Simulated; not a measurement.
Ionisation ladder of xenon, from Xe22+ to Xe43+. Each ion is in the ground configuration listed by NIST, and IE = E(next ion) - E(this ion). Method: scalar-relativistic Kohn-Sham, exchange-only LDA, spin-polarised, spherical densities, point nucleus; open shells are filled with parallel spins first (spin-orbit coupling, left out, can overturn this in heavy ions); computed with a radial shooting solver on a logarithmic mesh with Libxc functionals.

| species | configuration | IE, Delta-SCF (eV) | <r> HOMO (bohr) | IE, NIST (eV) | kind | error (eV) |
|---|---|---|---|---|---|---|
| Xe22+ | [Ar] 3d10 4s2 4p2 | 691.90 | 0.659 | 700 | theory | -8.1 |
| Xe23+ | [Ar] 3d10 4s2 4p1 | 725.02 | 0.653 | 736 | theory | -11.0 |
| Xe24+ | [Ar] 3d10 4s2 | 821.74 | 0.630 | 818 | theory | +3.7 |
| Xe25+ | [Ar] 3d10 4s1 | 860.15 | 0.625 | 857.0 | semi-emp. | +3.2 |
| Xe26+ | [Ar] 3d10 | 1495.7 | 0.272 | 1493 | theory | +2.7 |
| Xe27+ | [Ar] 3d9 | 1575.5 | 0.269 | 1571 | theory | +4.5 |
| Xe28+ | [Ar] 3d8 | 1656.5 | 0.265 | 1653 | theory | +3.5 |
| Xe29+ | [Ar] 3d7 | 1738.7 | 0.262 | 1742 | theory | -3.3 |
| Xe30+ | [Ar] 3d6 | 1821.8 | 0.259 | 1826 | theory | -4.2 |
| Xe31+ | [Ar] 3d5 | 1930.9 | 0.255 | 1919 | theory | +11.9 |
| Xe32+ | [Ar] 3d4 | 2018.9 | 0.252 | 2023 | theory | -4.1 |
| Xe33+ | [Ar] 3d3 | 2108.0 | 0.250 | 2113 | theory | -5.0 |
| Xe34+ | [Ar] 3d2 | 2198.2 | 0.247 | 2209 | theory | -10.8 |
| Xe35+ | [Ar] 3d1 | 2289.3 | 0.245 | 2300 | theory | -10.7 |
| Xe36+ | [Ar] | 2579.3 | 0.273 | 2556 | theory | +23.3 |
| Xe37+ | [Ne] 3s2 3p5 | 2660.3 | 0.271 | 2637 | theory | +23.3 |
| Xe38+ | [Ne] 3s2 3p4 | 2740.2 | 0.270 | 2726 | theory | +14.2 |
| Xe39+ | [Ne] 3s2 3p3 | 2846.0 | 0.267 | 2811 | theory | +35.0 |
| Xe40+ | [Ne] 3s2 3p2 | 2929.7 | 0.266 | 2975 | theory | -45.3 |
| Xe41+ | [Ne] 3s2 3p1 | 3012.5 | 0.264 | 3068 | theory | -55.5 |
| Xe42+ | [Ne] 3s2 | 3247.6 | 0.271 | 3243 | theory | +4.6 |
| Xe43+ | [Ne] 3s1 | 3337.8 | 0.270 | 3333.8 | semi-emp. | +4.0 |

Reference values: NIST Atomic Spectra Database (exp. = measured, semi-emp. = semi-empirical, theory = theoretical value adopted there). The ionisation energy per charge of the ion left behind rises most, in proportion, at Xe26+ ([Ar] 3d10), from 33.083 to 55.397 eV. Open shells are spherical and high-spin; term and fine-structure splittings are not resolved. Spin-orbit splitting is averaged out at the scalar-relativistic level.

Cost: 23 timed runs behind this needed 0.1 to 0.21 s of wall time each (median 0.15 s), on one thread (processor not recorded).
